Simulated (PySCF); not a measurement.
Screening by computed properties: pick the candidate that meets the target.

Species are written as SMILES; each is one conformer at its optimised geometry, gas phase, non-relativistic unless stated; the electronic structure was computed with PySCF and density fitting.

Dipoles, sizes and rotational constants follow the conformer. The torsions of the flexible species, by atom-mapped SMILES:
- `[CH3:1][CH2:2][C@H:3]([F:4])[C:5]1=[CH:6][CH2:7]1`: C1–C2–C3–F4 -170°, C2–C3–C5–C6 121°
- `[PH2:1][BH2-:2][PH3+:3]`: H–P1–B2–P3 173°, H–P1–B2–P3 -92°
- `[CH2:1]=[CH:2]/[C:3](=[CH:4]\[CH3:5])[CH2:6][F:7]`: C1–C2–C3–C4 -179°, C2–C3–C6–F7 180°

The conformers of `C[C@@H]1CC=C[C@@H]1F` and `C[PH+]1CCC(=O)CC1` aren't listed.

Question: Wanted: dipole moment above 3 D (wB97X-D/def2-SVPD) and static isotropic polarisability above 60 au (wB97X-D/def2-SVPD), at PBE0-D3(BJ)/def2-SVP geometries. Which candidate meets both?
A. `P[BH2-][PH3+]`
B. `[F][Ge]([F])([Cl])[Cl]`
C. `C[C@@H]1[C@@H](F)C12CC2`
D. `[H]B([H])([H])<-S`
E. `C([C@@H](C1=CC1)F)C`

Answer: A. Computed values:
```csv
species,dipole moment,static isotropic polarisability
[F][Ge]([F])([Cl])[Cl],1.28 D,53.3 au
C([C@@H](C1=CC1)F)C,1.52 D,70.6 au
C[C@@H]1[C@@H](F)C12CC2,1.90 D,68.9 au
[H]B([H])([H])<-S,3.91 D,42.8 au
P[BH2-][PH3+],4.36 D,74.0 au
```

Question: Wanted: smallest rotational constant between 1.6 GHz and 7 GHz (PBE0-D3(BJ)/def2-SVP) and HOMO–LUMO gap above 11.5 eV (wB97X-D/def2-SVPD), at PBE0-D3(BJ)/def2-SVP geometries. Which candidate meets both?
A. `C[C@@H]1[C@@H](F)C12CC2`
B. `[F][Ge]([F])([Cl])[Cl]`
C. `[BH2-]([PH3+])P`
D. `C=C/C(=C\C)CF`
E. `[H]B([H])([H])<-S`

Answer: A. Computed values:
```
                species  smallest rotational constant  HOMO–LUMO gap
          C=C/C(=C\C)CF                     1.266 GHz        9.20 eV
 [F][Ge]([F])([Cl])[Cl]                     1.483 GHz       11.58 eV
C[C@@H]1[C@@H](F)C12CC2                     1.665 GHz       11.96 eV
        [BH2-]([PH3+])P                     2.592 GHz        9.77 eV
      [H]B([H])([H])<-S                    10.742 GHz       11.36 eV
```

Question: Wanted: HOMO energy between -11 eV and -9.4 eV (wB97X-D/def2-SVPD) and vertical ionisation energy above 9.4 eV (ΔSCF wB97X-D/def2-SVPD), at PBE0-D3(BJ)/def2-SVP geometries. Which candidate meets both?
A. `C[C@@H]1CC=C[C@@H]1F`
B. `C[PH+]1CCC(=O)CC1`
C. `C1C=C1[C@@H](F)CC`
D. `C[C@@H]1[C@@H](F)C12CC2`
E. `C=C/C(=C\C)CF`

Answer: D. Computed values:
```csv
species,HOMO energy,vertical ionisation energy
C[PH+]1CCC(=O)CC1,-13.15 eV,13.42 eV
C[C@@H]1[C@@H](F)C12CC2,-9.54 eV,9.76 eV
C[C@@H]1CC=C[C@@H]1F,-9.25 eV,9.51 eV
C1C=C1[C@@H](F)CC,-8.96 eV,9.29 eV
C=C/C(=C\C)CF,-8.40 eV,8.55 eV
```

Question: Wanted: lowest singlet excitation above 7.8 eV (TDDFT wB97X-D/def2-SVPD) and lowest triplet excitation (Tamm–Dancoff) above 7 eV (TDA wB97X-D/def2-SVPD), at PBE0-D3(BJ)/def2-SVP geometries. Which candidate meets both?
A. `C[PH+]1CCC(=O)CC1`
B. `C=C/C(=C\C)CF`
C. `[Ge]([Cl])([F])([F])[Cl]`
D. `CC[C@H](F)C1=CC1`
E. `C[C@@H]1[C@@H](F)C12CC2`
F. `C[C@@H]1[C@H](F)C12CC2`
G. `C[C@@H]1CC=C[C@@H]1F`

Answer: E. Computed values:
| species | lowest singlet excitation | lowest triplet excitation (Tamm–Dancoff) |
| --- | --- | --- |
| C[PH+]1CCC(=O)CC1 | 4.24 eV | 3.67 eV |
| C=C/C(=C\C)CF | 5.65 eV | 3.23 eV |
| CC[C@H](F)C1=CC1 | 6.41 eV | 4.25 eV |
| [Ge]([Cl])([F])([F])[Cl] | 6.68 eV | 6.15 eV |
| C[C@@H]1CC=C[C@@H]1F | 6.94 eV | 4.37 eV |
| C[C@@H]1[C@H](F)C12CC2 | 7.68 eV | 7.45 eV |
| C[C@@H]1[C@@H](F)C12CC2 | 7.97 eV | 7.64 eV |

Wall times: PBE0-D3(BJ)/def2-SVP geometry optimisation (5 runs, 5 to 16 atoms), 4.5 s to 2.7 min each; TDDFT wB97X-D/def2-SVPD (9 runs, 5 to 20 atoms), 3.1 s to 6.6 min each. They ran on one thread of various Arm Neoverse processors (where recorded). This isn't a like-for-like benchmark. Some hosts were shared with other jobs, which can slow a run.
